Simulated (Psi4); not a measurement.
AgI, charge -1, doublet, at a GFN2-xTB geometry (such geometries of metal compounds can be far from the true shape) (the multiplicity is a formal guess) (core potentials on Ag, I) (a gas-phase anion, which may not be bound at this level).

Here is a job for Psi4.
```
memory 2 GB

molecule {
-1 2
  Ag   -0.00000000   -0.00000000   -1.61329523
  I     0.00000000    0.00000000    1.43065803
}

set basis def2-svpd
set reference uks
set scf_type pk
set puream true
set d_convergence 1e-8
set dft_radial_points 99
set dft_spherical_points 590

energy('pbe')
print_variables()
```

Question: What nuclear repulsion energy does PBE/def2-SVPD run with Psi4 1.11 give?

Answer: 82.5766 Eh

Question: Give the total energy at the level PBE/def2-SVPD.

Answer: -444.7575 Eh

Question: Predict the number of basis functions from PBE/def2-SVPD.

Answer: 69

Question: What is the computed <S^2> (PBE/def2-SVPD)?

Answer: 0.752

A gas-phase anion may not be bound at this level; its values then depend on the basis.

These values belong to the state on which the SCF converged, which isn't shown to be the lowest.
